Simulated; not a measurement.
Values are calculated unless marked as measured or tabulated.
Species: Db V. Configuration: [Xe] 4f14 5d10 5f14 6s1 6p6 6d2 (not the ground configuration).

Level of theory: scalar-relativistic Kohn-Sham, PBE, spin-polarised, spherical densities, finite nucleus; open shells are filled with parallel spins first (spin-orbit coupling, left out, can overturn this in heavy ions); Fermi nuclear charge, rms radius 5.96 fm (estimated from 0.836 A^(1/3) + 0.57 fm) (a radial shooting solver on a logarithmic mesh with Libxc functionals).

Energy parts (eV):
| part | energy |
|---|---|
| total | -1073275.15 |
| kinetic | 1350813.95 |
| electron-nucleus | -2793647.92 |
| Hartree | 385936.51 |
| exchange-correlation | -16377.68 |

Orbitals (lengths in bohr, moments of r in powers of bohr; r(max) is where P^2 peaks):
orbital,occ.,eigenvalue (eV),<r^2>,<r^4>,r(max)
1s up,1,-161674.6,0.0001756,9.317e-08,0.006214
1s down,1,-161674.5,0.0001756,9.317e-08,0.006214
2s up,1,-31944.52,0.002575,0.00001185,0.03880
2s down,1,-31944.39,0.002575,0.00001185,0.03880
2p up,3,-25048.17,0.002515,0.00001275,0.03476
2p down,3,-25048.06,0.002515,0.00001275,0.03476
3s up,1,-8429.391,0.01660,0.0004179,0.1112
3s down,1,-8429.315,0.01660,0.0004179,0.1112
3p up,3,-6569.022,0.01901,0.0005655,0.1176
3p down,3,-6568.947,0.01901,0.0005655,0.1176
3d up,5,-5278.452,0.01607,0.0004478,0.09689
3d down,5,-5278.356,0.01607,0.0004478,0.09689
4s up,1,-2343.946,0.07467,0.007942,0.2463
4s down,1,-2343.809,0.07467,0.007942,0.2463
4p up,3,-1739.970,0.09123,0.01204,0.2703
4p down,3,-1739.824,0.09123,0.01204,0.2703
4d up,5,-1248.057,0.09841,0.01469,0.2727
4d down,5,-1247.891,0.09840,0.01468,0.2727
4f up,7,-767.0183,0.09105,0.01413,0.2316
4f down,7,-766.8624,0.09103,0.01413,0.2316
5s up,1,-595.7456,0.2971,0.1227,0.4962
5s down,1,-595.4699,0.2971,0.1227,0.4963
5p up,3,-399.0623,0.3899,0.2151,0.5605
5p down,3,-398.7878,0.3896,0.2146,0.5605
5d up,5,-226.2562,0.5157,0.3955,0.6209
5d down,5,-225.8609,0.5143,0.3927,0.6207
6s up,1,-128.0699,1.351,2.581,1.019
6s down,0,-126.5844,1.342,2.549,1.017
6p up,3,-79.8016,2.092,6.340,1.236
6p down,3,-77.9111,2.083,6.303,1.232
5f up,7,-68.1176,0.9254,1.559,0.7208
5f down,7,-67.2585,0.9113,1.505,0.7190
6d up,2,-40.7673,4.065,25.19,1.641
6d down,0,-38.7966,4.116,25.93,1.639

The highest occupied level is 6d up at -40.767 eV. The configuration is held as typed, so some empty levels lie below it. The spin density at the nucleus is 6215 e/bohr^3 (1s 18, 2s 2, 3s 4, 4s 2, 5s 6, 6s 6183). The density falls to 0.001 e/bohr^3 at r = 3.38 bohr. Spin moment in Bohr magnetons: 3. Summed over all electrons, <r^2> = 46.23 bohr^2, which gives a Langevin (diamagnetic) susceptibility term of -36.6 x 10^-6 cm^3/mol. The electron density at the nucleus is 2.136e+07 e/bohr^3 (large components only).

Timing: the calculation behind this needed 0.33 s of wall time on one thread (processor not recorded).
